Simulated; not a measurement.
Compare A (`C[SiH]1[AlH][GeH2]1`) with its isomer B (`[SiH3][GeH]1[CH2][AlH]1`).

Computed with an electronic-structure code on PBE0-D4/def2-TZVP structures; ΔE is electronic, products minus reactants. CBS: MP2 limit from def2 TZ/QZ plus the TZ coupled-cluster correction, frozen cores. DFT in def2-TZVPP. B3LYP here is the variant with VWN-RPA as its local correlation; programs differ in this. For Ge outer-core shells are correlated without core-valence functions, which leaves a few kJ/mol of doubt a bond. Scalar relativity is left out up to krypton.

**Question.** Which isomer does CCSD(T)/CBS put lower? Give the gap. (Best estimate.)

**Answer.** Computed: A, by 30.3 kJ/mol.

**Question.** Give E(B) − E(A) in kJ/mol with PBE0-D4, B3LYP-D4, CCSD(T)/def2-TZVPP, HF/def2-TZVPP, ωB97M-V, B3LYP, CCSD/def2-TZVPP. (An estimate is asked.)

**Answer.** Computed: PBE0-D4 45.0, B3LYP-D4 30.6, CCSD(T)/def2-TZVPP 30.0, HF/def2-TZVPP 24.8, ωB97M-V 29.1, B3LYP 31.6, CCSD/def2-TZVPP 28.7. None reverses the order clearly.

Largest T1 diagnostic: 0.013.

Wall-clock times of runs on species here (11 atoms): PBE0-D4/def2-TZVPP single point (2 runs), 3.9 to 4.5 s each; CCSD(T)/def2-TZVPP single point (2 runs), 2.5 to 3.3 min each. They ran on 4 threads of Arm Neoverse V1. The hosts were shared, and the program was a development build.
